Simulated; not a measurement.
A set of 12 reactions (ligand exchange), with CCSD(T)/CBS values in kJ/mol:

```tsv
reaction	ΔE
`[AlH2][BH]O[SiH3]` + `[CH2]1[NH][AlH]1` → `[AlH2][N]1[CH2][AlH]1` + `BO[SiH3]`	-150.7
`OC(O)(F)O[SiH3]` + `C[O][Mg][OH]` → `C[O][Mg][O][SiH3]` + `OC(O)(O)F`	-39.2
`C[CH2][Ge][F]` + H₂S → `[F][Ge][SH]` + `CC`	-124.1
`B[CH2][AlH][CH3]` + H₂Te → `B[TeH]` + `[CH3][AlH][CH3]`	-37.2
`S[SiH2]CCl` + `CNC` → `CN(C)[SiH2]S` + `CCl`	-65.8
`[AlH2][B]([SiH3])O[SiH3]` + `C=C=C=N` → `C=C=C=[N][AlH2]` + `[SiH3]BO[SiH3]`	-148.1
`[BH2][GeH2][BH]N` + `NCCN` → `BNCCN` + `N[BH][GeH3]`	-168.5
`C[Si](O)(Br)O[SiH3]` + `[SiH3][NH][AlH][Cl]` → `[SiH3][N]([SiH3])[AlH][Cl]` + `C[Si](O)(O)Br`	49.4
`O[SiH2][SiH2]O` + `O[SiH](Cl)Cl` → `O[SiH2]O[SiH](Cl)Cl` + `O[SiH3]`	-144.7
`[AlH2][S][AlH][SiH3]` + `O[SiH2][AlH2]` → `[AlH2][SiH2][O][AlH][SiH3]` + `[AlH2][SH]`	-82.3
`[SiH3][SbH2]` + H₂S → `[SH][SbH2]` + SiH₄	-9.5
`CC(O)N[SiH3]` + `[OH][In]([SH])[O][SiH3]` → `[SiH3][O][In]([SH])[O][SiH3]` + `CC(N)O`	-57.1
```

Gas-phase electronic energies from the program, PBE0-D4/def2-TZVP geometries. CBS: MP2 limit from def2 TZ/QZ plus the TZ coupled-cluster correction, frozen cores. This one scheme is used for every species. Functionals use def2-TZVPP. B3LYP here is the variant with VWN-RPA as its local correlation; programs differ in this. def2 core potentials past Kr. For Br, Ge, In, Mg, Sb, Te outer-core shells are correlated without core-valence functions, which leaves a few kJ/mol of doubt a bond. Scalar relativity is left out up to krypton. One conformer a species, not always the lowest. Close contacts that the SMILES don't draw, and that count in the energies: H···Al 2.01 Å in `[AlH2][S][AlH][SiH3]`; H···Al 1.82 Å in `[AlH2][SiH2][O][AlH][SiH3]`.

**Question.** Give the mean, mean absolute and largest difference (level minus CCSD(T)/CBS, kJ/mol) for: PBE-D4, r2SCAN-D4, PBE0-D4, B3LYP-D4, ωB97M-V, B2PLYP, B3LYP, SCS-MP2/def2-TZVPP, CCSD/def2-TZVPP, CCSD(T)/def2-TZVPP, HF/def2-QZVPP, MP2/def2-QZVPP, SCS-MP2/def2-QZVPP, HF/CBS(def2). (An estimate is asked.)

**Answer.** The calculation gave: 
| level | mean | mean absolute | largest |
| --- | --- | --- | --- |
| PBE-D4 | 5.0 | 9.9 | 29.9 |
| r2SCAN-D4 | -1.2 | 4.3 | -13.5 |
| PBE0-D4 | 3.5 | 6.9 | 19.4 |
| B3LYP-D4 | -1.3 | 4.6 | -9.9 |
| ωB97M-V | 0.0 | 3.1 | 9.9 |
| B2PLYP | -2.8 | 4.8 | -17.3 |
| B3LYP | -0.7 | 6.6 | -16.3 |
| SCS-MP2/def2-TZVPP | -4.4 | 5.4 | -17.9 |
| CCSD/def2-TZVPP | -0.2 | 2.5 | -5.0 |
| CCSD(T)/def2-TZVPP | -0.5 | 1.4 | -3.7 |
| HF/def2-QZVPP | -5.3 | 14.0 | -36.2 |
| MP2/def2-QZVPP | -4.6 | 4.9 | -17.5 |
| SCS-MP2/def2-QZVPP | -4.3 | 5.5 | -17.7 |
| HF/CBS(def2) | -5.4 | 14.1 | -36.2 |

The largest T1 diagnostic in the set is 0.016, for `C=C=C=[N][AlH2]` (customary mark 0.02).

CCSD(T)/CBS is a level of theory with its own doubt, and the functionals carry their triple-zeta basis error, so these figures describe this set and don't rank the functionals.

Wall times of runs on species here (3 to 14 atoms): PBE-D4/def2-TZVPP single point (47 runs), 0.2 to 17 s each on 2 to 4 threads, plus one NVIDIA H100 GPU for 4 of the runs; B3LYP-D4/def2-TZVPP single point (47 runs), 0.25 to 23 s each on 2 to 4 threads, plus one NVIDIA H100 GPU for 4 of the runs; B97M-V/def2-TZVPP single point (41 runs), 0.55 to 20 s each on 2 to 4 threads, plus one NVIDIA H100 GPU for 2 of the runs; MP2/def2-QZVPP single point (36 runs), 4.2 to 48 s each on 2 to 4 threads, plus one NVIDIA H100 GPU for 5 of the runs; CCSD(T)/def2-QZVPP single point (11 runs), 3 s to 7.5 min each on 2 to 4 threads, plus one NVIDIA H100 GPU for 3 of the runs; PBE0-D4/def2-TZVP vibrational analysis (39 runs), 1.5 s to 5 min each on 2 to 4 threads, plus one NVIDIA H100 GPU for 2 of the runs. They ran on various AMD EPYC, Arm Neoverse and Intel Xeon processors (where recorded). Some hosts and some GPUs were shared with other jobs. The program was a development build.
